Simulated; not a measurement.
The input (input.yaml):

```yaml
crystal:
  periodic: [false, false, false]
  atoms:
    - { symbol: B, position_ang: [0.0, 0.0, 0.0] }
    - { symbol: C, position_ang: [0.0, 0.0, 1.95] }
    - { symbol: H, position_ang: [-0.9996, -0.3092, 2.3205] }
    - { symbol: H, position_ang: [0.7676, -0.7111, 2.3205] }
    - { symbol: H, position_ang: [0.232, 1.0203, 2.3205] }
    - { symbol: O, position_ang: [1.2211, 0.0, -0.705] }
    - { symbol: H, position_ang: [1.5209, -0.9519, -0.8599] }
    - { symbol: O, position_ang: [-1.2211, 0.0, -0.705] }
    - { symbol: H, position_ang: [-1.7308, -0.8467, -0.4965] }
    - { symbol: F, position_ang: [-0.2075, -1.5233, 0.5108] }
    - { symbol: H, position_ang: [-0.149, -1.0941, 1.5278] }
basis:
  gaussian: { orbitals: "6-31G*" }
hamiltonian:
  xc: hf
relax:
  f_tol: 0.15
  max_steps: 25
  restrain:
    - { distance: [0, 9], at: 2.52, k: 30.0 }
    - { distance: [10, 1], at: 2.31, k: 30.0 }
    - { distance: [0, 1], at: 1.6, k: 30.0 }
    - { distance: [10, 9], at: 0.92, k: 30.0 }
```

Command:

```bash
$ dft run input.yaml --threads 1 --pin off --max-ram 2048MiB --backend cpu --events-out ev --progress --plain --runs-dir out
```

Hardware: 1 thread of Arm Neoverse V2, with other jobs on the host.

Problem. Roughly how long does this run take, and how much memory?

Solution. 31 s, with a peak of 0.15 GiB, for 14 ionic steps.
